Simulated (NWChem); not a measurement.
Species: CH$_{4}$N$_{2}$OSi; SMILES N[Si@H]1N=CO1

```xyz
9

N     -0.0874     1.8452    -0.5120
Si    -0.1725     0.4027     0.3648
N     -1.0331    -0.9798    -0.3376
C      0.1145    -1.5544    -0.2695
O      1.1330    -0.7843     0.1843
H      0.0879     2.7437    -0.0811
H     -0.0659     1.8777    -1.5240
H     -0.3584     0.7318     1.7963
H      0.3568    -2.5982    -0.5286
```
Atoms are numbered in this order, from 1.

Results from NWChem. Structure relaxed at the PBE0/def2-SVP level. Atomic charges in e: unrestrained fits to the electrostatic potential beside Mulliken populations; buried atoms are poorly determined by the fit.

Problem. Estimate the computed values for B3LYP/def2-SVP. Quantities: ESP N1; Mulliken N1; ESP Si2; Mulliken Si2; ESP N3; Mulliken N3; ESP C4; Mulliken C4; ESP O5; Mulliken O5; relative RMS misfit of the potential (%).

Solution. 
```
Property                                  Result
----------------------------------------  ------
ESP N1                                     -0.95
Mulliken N1                                -0.34
ESP Si2                                     1.21
Mulliken Si2                                0.68
ESP N3                                     -0.81
Mulliken N3                                -0.36
ESP C4                                      0.62
Mulliken C4                                 0.25
ESP O5                                     -0.62
Mulliken O5                                -0.42
relative RMS misfit of the potential (%)      21
```
